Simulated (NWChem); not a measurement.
```csv
,SMILES,formula,geometry optimised at
A,C#C[Si@@H](F)[SiH3],C2H5FSi2,PBE0/def2-SVP
B,N[SiH](N)O[SiH3],Si2N2H8O,B3LYP/6-31G* (spherical d)
C,S[SiH](S)S,SiH4S3,PBE-D3(BJ)/def2-SVP
D,CCO[Si](Br)(Br)Br,C2H5Br3OSi,PBE-D3(BJ)/def2-SVP
```

**Question.** Rank by dipole moment, lowest first, as NWChem gives it at B3LYP/6-31G*. Flexible species stand in one conformer each, which need not be the lowest.

**Answer.** B (1.38 D), A (1.73 D), D (2.20 D), C (2.49 D)
